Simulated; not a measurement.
C3H8BN, SMILES `BN(C)C=C`. Total charge 0; spin multiplicity 1.

```
atom   x (Å)   y (Å)   z (Å)
  B1  -0.840  -1.452   0.884
  N2  -0.230  -0.336   0.302
  C3  -0.056   0.911   1.019
  C4   0.243  -0.371  -1.009
  C5   0.836   0.626  -1.661
  H6  -0.949  -2.448   0.231
  H7  -1.231  -1.377   2.010
  H8  -0.573   1.728   0.506
  H9   1.004   1.172   1.090
 H10  -0.465   0.805   2.021
 H11   0.084  -1.329  -1.490
 H12   1.017   1.598  -1.222
 H13   1.161   0.473  -2.681
```

Question: What are the harmonic wavenumbers in cm⁻¹ at PBE0-D4/def2-TZVP (finite differences of forces, unscaled)? (Best estimate.)

Answer: the program gave: 176, 256, 315, 354, 427, 515, 567, 739, 833, 875, 930, 992, 1017, 1031, 1123, 1150, 1223, 1311, 1344, 1412, 1458, 1459, 1482, 1524, 1709, 2585, 2674, 3040, 3097, 3171, 3186, 3205, 3275.

Question: Is this a minimum?

Answer: Yes, all 33 modes are real.

Question: Give the ideal-gas thermochemistry at 298.15 K and 1 bar (rigid rotor, harmonic oscillator; point group Cs, symmetry number 1).

Answer: Zero-point energy 289.8 kJ/mol; H(298) − E = 307.6 kJ/mol; entropy 308.9 J/(mol·K), of which translation 161.6, rotation 106.3, vibration 41.0; G(298) − E = 215.5 kJ/mol.

Question: And at 400, 500, 600, 800 and 1000 K?

Answer: 
```
T (K)  H − E (kJ/mol)  S (J/mol/K)  G − E (kJ/mol)
  400           319.0        341.5           182.4
  500           332.8        372.1           146.7
  600           348.7        401.2           108.0
  800           385.9        454.4            22.4
 1000           428.4        501.7           -73.3
```

Wall-clock times of runs on this molecule (13 atoms): PBE0-D4/def2-TZVP relaxation, 15 s; PBE0-D4/def2-TZVP vibrational analysis, 2.3 min. They ran on 4 threads of Intel Xeon Platinum 8488C. The hosts were shared, so the times are rough. The program was a development build.
